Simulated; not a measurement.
Cost and result up the ladder for Cu(NCMe)F (C₂H₃CuFN) (8 atoms). Total charge 0; singlet. Geometry: PBE-D4/def2-SVP.

```xyz
8

Cu   -1.1497    2.4553   -0.2924
N    -0.3947    0.8466   -0.1020
C     0.1000   -0.2113    0.0248
C     0.7106   -1.5173    0.1806
H     0.0585   -2.3047   -0.2499
H     0.8729   -1.7446    1.2541
H     1.6910   -1.5520   -0.3374
F    -1.8886    4.0281   -0.4779
```

The program on 4 threads of Arm Neoverse V2 on a shared host. Times are rough, and most runs start from the orbitals of an earlier one. ωB97M-V/def2-TZVP serves as the yardstick here, not as an exact answer. Differences are given only for rows in sets of like size (and for xTB, whose basis is part of the method), since another set adds its own error. Binding counts from free atoms at the same level (Cu doublet, N quartet, C triplet, H doublet, F doublet; other spins of the atoms weren't run), without zero-point energy or a counterpoise term.

B3LYP takes the VWN-RPA correlation. HSE06 is defined as in plane-wave codes, on full-range PBE exchange.

```tsv
level	functions	wall time	binding energy per atom (eV)	difference from ωB97M-V/def2-TZVP (eV)
PBE-D4/def2-SVP	102	0.7 s	4.33	–
LDA (SPW92)/def2-TZVP	187	0.8 s	4.79	0.72
PBE0-D4/def2-SVP	102	1 s	4.13	–
PBE-D4/def2-TZVP	187	1.4 s	4.25	0.18
BLYP-D4/def2-TZVP	187	1.6 s	4.15	0.08
B3LYP-D4/def2-TZVP	187	1.9 s	4.07	0.00
PBE-D4/def2-TZVPD	226	2 s	4.27	0.19
PBE0-D4/def2-TZVP	187	2 s	4.07	0.00
HSE06-D4/def2-TZVP	187	2.2 s	4.07	0.00
PBE0-D4/def2-TZVPD	226	2.8 s	4.08	0.01
r2SCAN-D4/def2-TZVP (with forces)	187	3.3 s	4.11	0.04
r2SCAN-D4/def2-TZVPD	226	4 s	4.12	0.05
ωB97X-V/def2-TZVP	187	5.5 s	4.07	0.00
ωB97M-V/def2-TZVP	187	6 s	4.07	0.00
```
